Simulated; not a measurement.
Species: ortho-carborane with one electron removed (charge 1, multiplicity 2), formula C2H12B10.

Q: How many basis functions does frozen-core CCSD(T)/def2-SVP // B3LYP-D3(BJ)/def2-SVP use, how many core orbitals are frozen, and how many electrons are correlated?

A: 228 basis functions and 12 frozen orbitals, which leaves 49 correlated electrons. Core time is of the order of hours.
